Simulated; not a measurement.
The polonium ion Po16+, configuration [Xe] 4f14. Method: Dirac Kohn-Sham, PBE, spin-unpolarised, spherical densities, finite nucleus; Fermi nuclear charge, rms radius 5.5628 fm; computed with a radial shooting solver on a logarithmic mesh with Libxc functionals.

Unscreened Slater integrals over Kohn-Sham orbitals (hartree). Large and small components are both included.

| integral | value |
|---|---|
| F0(5p3/2,5p3/2) | 1.0394 |
| F2(5p3/2,5p3/2) | 0.56491 |
| F0(5p3/2,5p1/2) | 1.0759 |
| G2(5p3/2,5p1/2) | 0.56527 |
| F0(5p3/2,5s1/2) | 1.0943 |
| G1(5p3/2,5s1/2) | 0.72133 |
| F0(5p3/2,4f7/2) | 1.2710 |
| F2(5p3/2,4f7/2) | 0.40830 |
| G2(5p3/2,4f7/2) | 0.13456 |
| G4(5p3/2,4f7/2) | 0.12190 |
| F0(5p1/2,5p1/2) | 1.1191 |
| F0(5p1/2,5s1/2) | 1.1408 |
| G1(5p1/2,5s1/2) | 0.79310 |
| F0(5p1/2,4f7/2) | 1.3512 |
| G4(5p1/2,4f7/2) | 0.15023 |
| F0(5s1/2,5s1/2) | 1.1642 |
| F0(5s1/2,4f7/2) | 1.3936 |
| G3(5s1/2,4f7/2) | 0.17689 |
| F0(4f7/2,4f7/2) | 2.1474 |
| F2(4f7/2,4f7/2) | 1.0935 |
| F4(4f7/2,4f7/2) | 0.70258 |
| F6(4f7/2,4f7/2) | 0.51047 |

Cost: the calculation behind this took 0.15 s on one thread (processor not recorded).
